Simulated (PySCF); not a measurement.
CH₅BrOSi. Atoms are numbered in the order given.

```xyz
9

Si     0.3823    -0.2018     1.0693
Br     0.6807     0.2654    -1.0928
O     -1.1421    -0.7691     1.3321
C     -2.3308    -0.0716     1.0629
H      1.3165    -1.2830     1.4576
H      0.6268     1.0692     1.8080
H     -2.3793     0.8854     1.6131
H     -3.1792    -0.6948     1.3802
H     -2.4382     0.1416    -0.0147
```

Coordinates come from a PBE0-D3(BJ)/def2-SVP optimisation. The values are those of a single conformer.

All values below come from r2SCAN/def2-TZVP (PySCF).

Atomic charges (e):

```csv
atom,IAO,meta-Löwdin
Si1,0.97,0.87
Br2,-0.29,-0.29
O3,-0.63,-0.60
C4,-0.20,-0.12
H5,-0.13,-0.09
H6,-0.15,-0.12
H7,0.13,0.10
H8,0.16,0.13
H9,0.14,0.11
```

Computed Mayer and Wiberg (Löwdin basis) orders of the bonds:
```json
[
 {"bond": "Si1–Br2", "Mayer": "1.13", "Wiberg": "1.77"},
 {"bond": "Si1–O3", "Mayer": "1.22", "Wiberg": "1.61"},
 {"bond": "O3–C4", "Mayer": "0.92", "Wiberg": "1.52"},
 {"bond": "Si1–H5", "Mayer": "0.94", "Wiberg": "0.94"},
 {"bond": "Si1–H6", "Mayer": "0.92", "Wiberg": "0.94"},
 {"bond": "C4–H7", "Mayer": "0.97", "Wiberg": "0.94"},
 {"bond": "C4–H8", "Mayer": "0.97", "Wiberg": "0.94"},
 {"bond": "C4–H9", "Mayer": "0.97", "Wiberg": "0.94"}
]
```
